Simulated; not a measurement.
Polarisabilities and homonuclear dispersion coefficients (atomic units). All-electron calculation, scalar-relativistic Kohn-Sham, LB94 model potential, spin-polarised, spherical densities, finite nucleus; open shells are filled with parallel spins first (spin-orbit coupling, left out, can overturn this in heavy ions); Fermi nuclear charge, rms radius of each element as measured or else 0.836 A^(1/3) + 0.57 fm. Program: a radial shooting solver on a logarithmic mesh with Libxc functionals. Response by self-consistent Sternheimer equations with the Hartree and adiabatic LDA kernel, the relativistic mass of each level held fixed and spin-orbit coupling left out. For heavy and open-shell atoms this level of theory can miss by tens of per cent. "Uncoupled" leaves out the induced potential. Quadrupole and octupole values are given only where no p, d or f shell is open.

species  configuration  alpha1 (bohr^3)  alpha1, uncoupled  alpha2 (bohr^5)  alpha3 (bohr^7)     C6      C8  recommended alpha1
Th+       [Rn] 6d1 7s2            72.87              126.4                -                -  985.7       -                   -
Pb+           [Hg] 6p1            22.56              37.47                -                -  186.0       -                   -
He                [He]            1.390              1.524            2.562            11.08  1.468   14.69   1.38375 +/- 2e-05
Ho3+         [Xe] 4f10            5.014              9.560                -                -  26.58       -                   -
Ni3+          [Ar] 3d7            1.661              2.054                -                -  3.954       -                   -
Rb            [Kr] 5s1            189.3              224.0             4458           110500   2231  274800       319.8 +/- 0.3
Ne                [Ne]            2.594              2.986            7.248            40.87  6.110   85.23    2.6611 +/- 3e-05

Recommended values: Schwerdtfeger and Nagle, table of static dipole polarisabilities (2023 update), measured or computed.

Cost: 7 timed runs behind this took 0.19 to 9.3 s of wall time each (median 1.9 s), on one thread (processor not recorded).
